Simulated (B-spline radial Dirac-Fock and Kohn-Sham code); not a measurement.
Scattering functions of Np³¹⁺

System: the Np³¹⁺ ion, 1s2 2s2 2p6 3s2 3p6 3d10 4s2 4p6 4d10 4f14 5s2.

Calculated with an atomic code on a B-spline grid, using Dirac-Fock orbitals of the configuration average with a finite nucleus. f₀ is the Fourier transform of the spherical electron density, S the Waller-Hartree incoherent function, and s = sin θ/λ.

```csv
s (Å⁻¹),f₀,S
0,62.000,0.000
0.05,61.901,0.086
0.1,61.605,0.342
0.15,61.116,0.757
0.2,60.444,1.317
0.25,59.596,2.002
0.3,58.588,2.790
0.35,57.433,3.659
0.4,56.147,4.589
0.45,54.748,5.560
0.5,53.254,6.556
0.6,50.053,8.577
0.7,46.685,10.590
0.8,43.277,12.571
0.9,39.936,14.509
1,36.742,16.398
1.1,33.756,18.227
1.2,31.013,19.984
1.4,26.318,23.251
1.6,22.649,26.197
1.8,19.873,28.888
2,17.805,31.392
2.5,14.543,36.959
3,12.418,41.408
3.5,10.560,44.744
4,8.883,47.262
5,6.462,50.893
6,5.214,53.430
```

f₀ starts at the number of electrons, 62, and has fallen to half at s ≈ 1.20 Å⁻¹. The sum of ⟨r²⟩ over the electrons is 5.393 bohr².
